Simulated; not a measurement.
The numbers below are computed, except where a source is named.
Dispersion coefficients C6 (hartree bohr^6) between ground-configuration atoms and ions, from the Casimir-Polder integral (3/pi) of alpha_A(iw) alpha_B(iw). Code: a radial shooting solver on a logarithmic mesh with Libxc functionals. Model: scalar-relativistic Kohn-Sham, PBE, spin-polarised, spherical densities, finite nucleus; open shells are filled with parallel spins first (spin-orbit coupling, left out, can overturn this in heavy ions); Fermi nuclear charge, rms radius of each element as measured or else 0.836 A^(1/3) + 0.57 fm. Response by self-consistent Sternheimer equations with the Hartree and adiabatic LDA kernel, the relativistic mass of each level held fixed and spin-orbit coupling left out. For heavy and open-shell atoms this level of theory can miss by tens of per cent.

C6,Rn,Cf,Ho,La3+,Bh+
Rn,444.7,,,,
Cf,820.7,1862,,,
Ho,845.0,2001,2170,,
La3+,138.2,223.3,222.1,49.10,
Bh+,390.2,719.7,740.5,122.5,343.1

Static polarisabilities (bohr^3): Rn ([Rn]) 36.01, Cf ([Rn] 5f10 7s2) 127.1, Ho ([Xe] 4f11 6s2) 148.9, La3+ ([Xe]) 7.696, Bh+ ([Rn] 5f14 6d4 7s2) 31.72. The combination rule 2 Ca Cb / ((alpha_b/alpha_a) Ca + (alpha_a/alpha_b) Cb) gives 789.4 for Rn-Cf, against 820.7 from the integral.

Timing: 5 timed runs behind this took 1.3 to 2.8 s of wall time each (median 2.1 s), on one thread (processor not recorded).
